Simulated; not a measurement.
C2H8MoN2 (`[CH3][Mo]([CH3])(=[NH])=[NH]`), relaxed with RKS PBE-D4/def2-SVP in the Gaussian-basis code of the program from a rough embedded geometry. The force threshold is 0.03 eV/Å; the program also tests the step.

Total charge 0; spin multiplicity 1. Mo: def2 effective core potential.

Start:

```xyz
13

C    -1.193   -1.561    0.583
Mo    0.268   -0.236   -0.290
C    -0.015    1.756    0.581
N     2.060   -0.828    0.067
N     0.063   -0.162   -2.187
H    -2.217   -1.081    0.652
H    -1.350   -2.467   -0.112
H    -0.884   -1.929    1.534
H    -1.063    1.912    0.969
H     0.141    2.570   -0.217
H     0.714    1.952    1.395
H     2.842   -0.324   -0.222
H     0.633    0.400   -2.752
```

```csv
step,energy (eV),largest force (eV/Å),largest move (Å)
1,-7030.0607,4.722,0.000
2,-7031.3634,1.450,0.194
3,-7031.4878,1.621,0.193
4,-7031.6041,1.053,0.108
5,-7031.7673,0.355,0.200
6,-7031.8213,0.582,0.200
7,-7031.8485,0.459,0.200
8,-7031.8613,0.178,0.102
9,-7031.8648,0.053,0.063
10,-7031.8659,0.010,0.032
11,-7031.8661,0.049,0.038
12,-7031.8662,0.015,0.009
```

End:

```xyz
13

C    -1.023   -1.577    0.500
Mo    0.246   -0.063   -0.266
C    -0.005    1.846    0.618
N     1.889   -0.566    0.031
N    -0.110    0.101   -1.966
H    -2.077   -1.261    0.339
H    -0.881   -2.569    0.025
H    -0.823   -1.680    1.589
H    -1.060    2.164    0.464
H     0.658    2.629    0.199
H     0.206    1.756    1.706
H     2.830   -0.837   -0.281
H     0.150    0.057   -2.958
```

Run time 12 s (4 threads of an Intel Xeon 6975P-C on a shared host); peak host memory 0.2 GiB.
